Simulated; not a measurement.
The astatine ion At+, 84 electrons, occupied as [Xe] 4f13.5 5d10 6s2 6p4.5 (fractional occupations, a model configuration). Method: Dirac Kohn-Sham, PBE, spin-unpolarised, spherical densities, point nucleus; open shells fill j = l - 1/2 first; computed with a radial shooting solver on a logarithmic mesh with Libxc functionals.

Unscreened Slater integrals over Kohn-Sham orbitals (cm^-1). Large and small components are both included.

\begin{tabular}{lr}
integral & value \\ \hline
F0(6p3/2,6p3/2) & 78716 \\
F2(6p3/2,6p3/2) & 42669 \\
F0(6p3/2,6p1/2) & 83230 \\
G2(6p3/2,6p1/2) & 43442 \\
F0(6p3/2,6s1/2) & 88268 \\
G1(6p3/2,6s1/2) & 51711 \\
F0(6p3/2,5d5/2) & 97517 \\
F2(6p3/2,5d5/2) & 29758 \\
G1(6p3/2,5d5/2) & 9657.7 \\
G3(6p3/2,5d5/2) & 8703.3 \\
F0(6p1/2,6p1/2) & 88930 \\
F0(6p1/2,6s1/2) & 95524 \\
G1(6p1/2,6s1/2) & 64056 \\
F0(6p1/2,5d5/2) & 108440 \\
G3(6p1/2,5d5/2) & 13474 \\
F0(6s1/2,6s1/2) & 104280 \\
F0(6s1/2,5d5/2) & 123350 \\
G2(6s1/2,5d5/2) & 24249 \\
F0(5d5/2,5d5/2) & 176950 \\
F2(5d5/2,5d5/2) & 93241 \\
F4(5d5/2,5d5/2) & 62818 \\
\end{tabular}

Cost: the run behind this took 0.2 s of wall time on one thread (processor not recorded).
